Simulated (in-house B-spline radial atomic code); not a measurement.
Atomic self-consistent-field run: Lv+ (with a hole in an inner shell). Level of theory: Dirac-Hartree-Fock, average of configuration, Fermi nucleus of rms radius 6.12259 fm; calculated with a radial B-spline atomic code at the basis-set limit.

Command:
```bash
python run_scf.py task.json out
```
Settings (nuclear radius in fm, mass in u):
```
Z                116
configuration    1s2 2s2 2p6 3s2 3p6 3d10 4s1 4p6 4d10 4f14 5s2 5p6 5d10 5f14 6s2 6p6 6d10 7s2 7p4
hamiltonian      dirac
method           hf
spin_polarised   False
nucleus          fermi
rms_radius       6.12259
atomic_mass      293.20458
speed_of_light   137.035999084
```

Output (hartree, bohr):
```
 radial grid: 80 intervals, B-splines of order 8, outer radius 60 bohr

 iter        energy (Eh)    residual
    1      -52065.254986    4.73e+00
    2      -52075.491541    3.41e-01
    3      -52076.028653    1.45e-01
    4      -52076.083375    5.98e-02
    5      -52076.090756    1.31e-02
    6      -52076.091390    1.09e-03
    7      -52076.091406    2.19e-04
    8      -52076.091407    4.58e-05
    9      -52076.091407    6.26e-06
   10      -52076.091407    5.50e-07

 total energy                    -52076.09141
 kinetic                           77485.7455
 electron-nucleus                -146991.4108
 electron-electron                 17429.5740

 first-order corrections (not in the total)
   Gaunt                           101.9182
   retardation                     -10.1481
   frequency dependence             -2.9819
   Uehling                         -40.5242
   Wichmann-Kroll                    2.6038
   recoil                            0.0441

 orbital      occ     eigenvalue          <r>       <r^2>       <1/r>     <1/r^2>     <1/r^3>       r_max    small
 1s1/2      2.000     -7799.0604   0.00915159 0.000123724     204.362      144484           -    0.004762  2.26e-01
 2s1/2      2.000     -1624.9154    0.0374749  0.00174281     55.5122       30067           -     0.03222  5.62e-02
 2p1/2      2.000     -1586.7264    0.0286929  0.00109838     56.8092     11889.3           -     0.02038  5.73e-02
 2p3/2      4.000     -1096.8497    0.0428165  0.00224347     29.9939     1251.13     84964.7     0.03314  4.19e-02
 3s1/2      2.000      -445.3449     0.100045   0.0116477      19.173      7366.6           -     0.09349  1.98e-02
 3p1/2      2.000      -426.1368    0.0920072    0.010069     19.3904     3109.36           -     0.08454  2.00e-02
 3p3/2      4.000      -306.0871     0.117047   0.0160049     12.3073     337.708     23593.6       0.109  1.55e-02
 3d3/2      4.000      -275.3875    0.0996868   0.0116904     12.1782     189.908     4265.94     0.08222  1.53e-02
 3d5/2      6.000      -255.9669     0.106344   0.0131757     11.2103     154.637      2749.6     0.08809  1.44e-02
 4s1/2      1.000      -133.5121      0.21497   0.0524615     8.08706     2161.33           -      0.2076  7.77e-03
 4p1/2      2.000      -123.3426      0.20945   0.0502332     8.07493     913.152           -      0.2013  7.76e-03
 4p3/2      4.000       -88.2970     0.253887   0.0733676     5.70854     103.386      7101.6      0.2451  6.07e-03
 4d3/2      4.000       -73.2739     0.244637   0.0690067     5.54302     57.1416     1274.29      0.2311  5.84e-03
 4d5/2      6.000       -67.7993     0.256163   0.0754323       5.194     46.7795     790.347      0.2421  5.49e-03
 4f5/2      6.000       -48.0460     0.234693   0.0633518     4.98152     29.6455     217.326      0.1967  5.12e-03
 4f7/2      8.000       -46.4260     0.239986     0.06609     4.85316     27.9459      195.55      0.2013  4.97e-03
 5s1/2      2.000       -37.6239     0.422017    0.199599     3.75246     666.945           -      0.4114  3.03e-03
 5p1/2      2.000       -33.1395     0.427165    0.205225     3.64481     269.789           -      0.4131  2.89e-03
 5p3/2      4.000       -22.7686     0.510481    0.292462     2.74985     31.2435      2073.8      0.4927  2.23e-03
 5d3/2      4.000       -16.0417     0.534161    0.323019     2.55417     16.2234     340.693      0.5051  1.98e-03
 5d5/2      6.000       -14.5694     0.557972     0.35208     2.41162     13.2868      207.05       0.527  1.84e-03
 5f5/2      6.000        -6.3306     0.620591    0.443837      2.0816     7.11674     45.0367      0.5528  1.43e-03
 5f7/2      8.000        -5.9901      0.63432    0.463548     2.02893     6.67629     39.8887      0.5641  1.37e-03
 6s1/2      2.000        -8.5233     0.841772    0.789725     1.71255     178.045           -      0.8009  9.74e-04
 6p1/2      2.000        -6.7150     0.885669    0.877466     1.60976     67.6963           -      0.8319  8.79e-04
 6p3/2      4.000        -4.1979      1.09236     1.33399     1.21453     7.19097     450.009        1.01  5.89e-04
 6d3/2      4.000        -1.8677      1.30645     1.93434     1.00046     3.02064     56.1107        1.15  4.13e-04
 6d5/2      6.000        -1.6325      1.38572     2.17725    0.933653     2.38794     32.0719       1.212  3.64e-04
 7s1/2      2.000        -1.4007      1.90984     4.08922    0.695084      32.705           -       1.715  2.08e-04
 7p1/2      1.333        -0.9064      2.17116     5.30962    0.603722     10.3638           -       1.908  1.58e-04
 7p3/2      2.667        -0.5467      2.89687     9.47817    0.435548    0.948127     53.6577       2.497  8.39e-05
```

Time taken, with all properties: 2.1 s on 1 thread of Arm Neoverse V1 (shared host).

For the Dirac Hamiltonian the kinetic term is c α·p + (β - 1)c².
